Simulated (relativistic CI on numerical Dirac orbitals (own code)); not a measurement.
**Lr46+: q coefficients and field-shift factors**

Calculated at this level of theory: Dirac-Coulomb-Breit CI, orbitals from a KLI potential per configuration, derivatives by finite differences, unscaled Slater integrals, QED left out (own radial code, finite nucleus).

Configuration list (outside the closed core [Ar] 3d10): 4s2 4p6 4d10 4f11, 4s2 4p6 4d9 4f12, 4s2 4p6 4d10 4f10 5s, 4s2 4p6 4d8 4f13, 4s2 4p6 4d10 4f9 5s2, 4s2 4p5 4d10 4f12, 4s2 4p4 4d10 4f13, 4s 4p6 4d10 4f12. Levels of other configurations are missing.

With x = (α/α₀)² − 1 an excitation energy changes as ω = ω₀ + qx; K = 2q/ω₀ is the relative enhancement. Terms are leading LS components, so labels can repeat. The field-shift factor is F = δν/δ⟨r²⟩ for the transition from the lowest level.

Lowest level 4s2 4p6 4d10 4f11 4I°_15/2.

```csv
Level,ω₀ (cm⁻¹),q (cm⁻¹),K,F (GHz/fm²)
4s2 4p6 4d10 4f11 2G°_9/2,41901,-1798,-0.0858,1.33
4s2 4p6 4d10 4f11 2H°_11/2,59450,2110,0.071,2.86
4s2 4p6 4d10 4f11 2P°_3/2,68608,58.24,0.0017,2.83
4s2 4p6 4d10 4f11 2D°_5/2,121704,7187,0.118,6.36
4s2 4p6 4d10 4f11 2F°_7/2,150152,12760,0.17,8.83
4s2 4p6 4d10 4f11 4I°_13/2,179179,177200,1.98,38.2
4s2 4p6 4d10 4f11 2H°_9/2,218842,178500,1.63,40
4s2 4p6 4d10 4f11 4G°_11/2,230064,176700,1.54,40.3
4s2 4p6 4d10 4f11 4F°_7/2,233836,177500,1.52,40.5
4s2 4p6 4d10 4f11 4S°_3/2,240354,179800,1.5,41
4s2 4p6 4d10 4f11 2K°_15/2,241962,168300,1.39,39.6
4s2 4p6 4d10 4f11 4G°_9/2,260085,180300,1.39,42.1
4s2 4p6 4d10 4f11 2D°_5/2,267178,174200,1.3,41.4
```

At this charge energies of transitions that change n are usually good to better than 1 %, and those within a shell (Δn = 0) to a few per cent.
